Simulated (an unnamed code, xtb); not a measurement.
**Isomers of C4H8BNSi in order of energy**

9 gas-phase structures of C4H8BNSi, from a drawn sample of its isomers (lower ones may exist). Each was relaxed with GFN2-xTB:

A. `BC1=CC(N)=C[SiH2]1`, a singlet
B. `BC1=C[SiH2]C=C1N`, a singlet
C. `B[Si@@H]1C=CC(N)=C1`, a singlet
D. `BC1=C[SiH2]C(N)=C1`, a singlet
E. `BC1=CC=C[Si@@H]1N`, a singlet
F. `BC1=C(N)[SiH2]C=C1`, a singlet
G. `B[Si]1(N)C=CC=C1`, a singlet
H. `B[Si@@H]1C=CC=C1N`, a singlet
I. `BC1=C[Si@@H](N)C=C1`, a singlet

**Question.** Estimate their order in r2SCAN-D4/def2-SVP energy at these geometries, lowest first.

**Answer.** Calculated order at r2SCAN-D4/def2-SVP: E (0.0), I (29.0), F (31.8), A (47.4), B (58.2), G (71.1), D (85.0), C (115.7), H (127.9) kJ/mol. Less than 1 kcal/mol parts I and F, so the order within that pair means little.

Energies above the lowest of each column, in kJ/mol; the last columns are at B3LYP-D3(BJ)/def2-SVP geometries and were run for some of them only (a dash: not run or not comparable):

```tsv
structure	GFN2-xTB	HF/STO-3G	r2SCAN-D4/def2-SVP	B3LYP-D3(BJ)/def2-SVP	CCSD(T)/def2-SVP + ΔMP2/def2-TZVPP
E	0.0	0.0	0.0	0.0	0.0
I	14.7	18.0	29.0	17.9	14.1
F	6.6	46.0	31.8	35.2	77.4
A	14.1	61.3	47.4	51.7	80.3
B	26.3	74.9	58.2	–	–
G	63.9	55.4	71.1	–	–
D	36.0	76.7	85.0	–	–
C	78.2	113.5	115.7	–	–
H	84.7	124.2	127.9	–	–
```

Every level run on E puts it lowest or level with the lowest. Some further structures that were screened fall inside this span and aren't listed. Flexible structures stand in one conformer each, not always the lowest. Frequencies (GFN2-xTB) were run for A, E, F, I alone. The ΔMP2 step shifts differences by up to 26.5 kJ/mol, which makes them less sure. ΔMP2 is the change of the MP2 energy from the smaller to the larger basis.

Over these structures GFN2-xTB departs from r2SCAN-D4/def2-SVP by 13.5 kJ/mol on average once a common shift is removed. The r2SCAN-D4/def2-SVP energy: about 1.7 s on a shared host (unnamed code).

Hardware used for the timed runs behind this: 2 threads of Intel Xeon 6975P-C (Granite Rapids). The machines were shared, and the unnamed code was a development build.
